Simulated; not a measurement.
The input (input.yaml):

```yaml
crystal:
  periodic: [false, false, false]
  atoms:
    - { symbol: Si, position_ang: [-0.5575, -0.1534, -0.5326] }
    - { symbol: C, position_ang: [0.8565, 0.365, 1.0198] }
    - { symbol: C, position_ang: [-0.0954, -0.1724, 2.0601] }
    - { symbol: H, position_ang: [-1.1734, -0.4189, 1.2292] }
    - { symbol: H, position_ang: [-1.6461, 0.8145, -0.3696] }
    - { symbol: H, position_ang: [-0.7972, -1.5953, -0.4248] }
    - { symbol: C, position_ang: [0.1105, 0.0896, -2.3035] }
    - { symbol: H, position_ang: [1.0188, 1.4344, 1.0931] }
    - { symbol: H, position_ang: [1.8029, -0.1549, 0.9686] }
    - { symbol: H, position_ang: [-0.4234, 0.5214, 2.8229] }
    - { symbol: H, position_ang: [0.176, -1.134, 2.4748] }
    - { symbol: H, position_ang: [-0.6424, -0.1978, -3.0363] }
    - { symbol: H, position_ang: [0.9903, -0.5206, -2.4926] }
    - { symbol: H, position_ang: [0.3802, 1.1224, -2.5092] }
basis:
  gaussian: { orbitals: def2-SVP }
hamiltonian:
  xc: { name: BHLYP }
  dispersion: d4
relax:
  f_tol: 0.15
  max_steps: 25
  restrain:
    - { distance: [0, 3], at: 1.42, k: 30.0 }
    - { distance: [0, 1], at: 3.17, k: 30.0 }
    - { distance: [2, 3], at: 2.37, k: 30.0 }
```

Launched with:

```bash
$ dft run input.yaml --threads 2 --pin off --max-ram 3072MiB --backend cpu --events-out ev --progress --plain --runs-dir out
```

Hardware: 2 threads of Arm Neoverse V2, on a shared host.

**Question.** Roughly how long does this run take, and how much memory?

**Answer.** 57 s, with a peak of 0.23 GiB, for 23 ionic steps.
